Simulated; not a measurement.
Values are calculated unless marked as measured or tabulated.
The berkelium ion Bk88+, 9 electrons, occupied as [He] 2s2 2p5.

Level of theory: Dirac Kohn-Sham, PBE, spin-unpolarised, spherical densities, finite nucleus; open shells fill j = l - 1/2 first; Fermi nuclear charge, rms radius 5.82 fm (estimated from 0.836 A^(1/3) + 0.57 fm) (a radial shooting solver on a logarithmic mesh with Libxc functionals).

Energy parts (Ry):
| part | energy |
|---|---|
| total | -39108.7149 |
| kinetic | 53411.2714 |
| electron-nucleus | -94132.9970 |
| Hartree | 1985.8333 |
| exchange-correlation | -372.8226 |

Orbitals (lengths in bohr, moments of r in powers of bohr; <r^-3> diverges for s and p1/2; r(max) is where P^2 peaks):
| orbital | occ. | eigenvalue (Ry) | r(max) | <1/r> | <r^-3> | <r> |
|---|---|---|---|---|---|---|
| 1s1/2 | 2 | -10426.53 | 0.007356 | 135.2 | - | 0.01259 |
| 2s1/2 | 2 | -2535.948 | 0.04429 | 35.25 | - | 0.05115 |
| 2p1/2 | 2 | -2490.661 | 0.03098 | 35.20 | - | 0.04096 |
| 2p3/2 | 3 | -2107.801 | 0.04034 | 24.74 | 45030 | 0.05141 |
| 3s1/2 | 0 | -1049.753 | 0.1195 | 13.99 | - | 0.1246 |
| 3p1/2 | 0 | -1034.556 | 0.1093 | 13.92 | - | 0.1152 |
| 3p3/2 | 0 | -925.7008 | 0.1252 | 10.96 | 14210 | 0.1305 |

The highest occupied level is 2p3/2 at -28678 eV. The density falls to 0.001 e/bohr^3 at r = 0.24 bohr. For comparison, the ionisation energy in NIST's Atomic Spectra Database is 28800 eV (theoretical). In exact Kohn-Sham theory the highest level is minus the ionisation energy, but local and semilocal functionals leave it too shallow, through self-interaction and a potential that decays too fast; potentials with the right tail come closer. The electron density at the nucleus is 9.014e+06 e/bohr^3.

Beside tabulated values, note that spin-unpolarised runs miss the spin-polarisation part of the exchange energy of open shells.

The calculation behind this took 0.02 s of wall time on one thread (processor not recorded).
